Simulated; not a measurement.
The numbers below are computed, except where a source is named.
Species: Ir V. Configuration: [Kr] 4d10 4f14 5p6 5d5 6d2 (not the ground configuration).

Code: a radial shooting solver on a logarithmic mesh with Libxc functionals. Model: non-relativistic Kohn-Sham, BLYP, spin-polarised, spherical densities, point nucleus; open shells are filled with parallel spins first (spin-orbit coupling, left out, can overturn this in heavy ions); relativity is left out, which matters for an element this heavy.

Energy parts (hartree):
part                       energy
total                 -16799.0495
kinetic                16795.6139
electron-nucleus      -39824.6275
Hartree                 6555.8274
exchange-correlation    -325.8633

Orbitals (lengths in bohr, moments of r in powers of bohr; <r^-3> diverges for s and p1/2):
1s up: occ. 1; eigenvalue (hartree) -2548.434; <r^4> 6.730e-07
1s down: occ. 1; eigenvalue (hartree) -2548.433; <r^4> 6.730e-07
2s up: occ. 1; eigenvalue (hartree) -425.0120; <r^4> 0.0001089
2s down: occ. 1; eigenvalue (hartree) -424.9912; <r^4> 0.0001089
2p up: occ. 3; eigenvalue (hartree) -408.2655; <r^4> 0.00006832; <r^-3> 16090
2p down: occ. 3; eigenvalue (hartree) -408.2496; <r^4> 0.00006832; <r^-3> 16090
3s up: occ. 1; eigenvalue (hartree) -100.5297; <r^4> 0.003742
3s down: occ. 1; eigenvalue (hartree) -100.5215; <r^4> 0.003741
3p up: occ. 3; eigenvalue (hartree) -92.68381; <r^4> 0.003321; <r^-3> 3478
3p down: occ. 3; eigenvalue (hartree) -92.67541; <r^4> 0.003320; <r^-3> 3479
3d up: occ. 5; eigenvalue (hartree) -78.04548; <r^4> 0.002228; <r^-3> 617.4
3d down: occ. 5; eigenvalue (hartree) -78.03155; <r^4> 0.002228; <r^-3> 617.3
4s up: occ. 1; eigenvalue (hartree) -22.86853; <r^4> 0.08505
4s down: occ. 1; eigenvalue (hartree) -22.85155; <r^4> 0.08490
4p up: occ. 3; eigenvalue (hartree) -19.52552; <r^4> 0.09256; <r^-3> 809.1
4p down: occ. 3; eigenvalue (hartree) -19.50737; <r^4> 0.09230; <r^-3> 808.7
4d up: occ. 5; eigenvalue (hartree) -13.39806; <r^4> 0.1128; <r^-3> 125.9
4d down: occ. 5; eigenvalue (hartree) -13.37606; <r^4> 0.1120; <r^-3> 125.9
4f up: occ. 7; eigenvalue (hartree) -5.25707; <r^4> 0.2156; <r^-3> 26.25
4f down: occ. 7; eigenvalue (hartree) -5.22652; <r^4> 0.2078; <r^-3> 26.41
5p up: occ. 3; eigenvalue (hartree) -4.23796; <r^4> 2.910; <r^-3> 143.7
5p down: occ. 3; eigenvalue (hartree) -4.08398; <r^4> 2.930; <r^-3> 146.1
5d up: occ. 5; eigenvalue (hartree) -2.49873; <r^4> 6.711; <r^-3> 16.23
5d down: occ. 0; eigenvalue (hartree) -2.34712; <r^4> 7.160; <r^-3> 16.02
6d up: occ. 2; eigenvalue (hartree) -0.95518; <r^4> 182.1; <r^-3> 3.206

The highest occupied level is 6d up at -25.992 eV. The configuration is held as typed, so some empty levels lie below it. The spin density at the nucleus is -0.3861 e/bohr^3 (1s -0.0773, 2s -0.4867, 3s -0.3482, 4s 0.5261).

Run on one thread of a shared host, so times are rough (Arm Neoverse N1): 0.28 s of CPU time, 0.28 s wall, 14 iterations on 2516 mesh points.
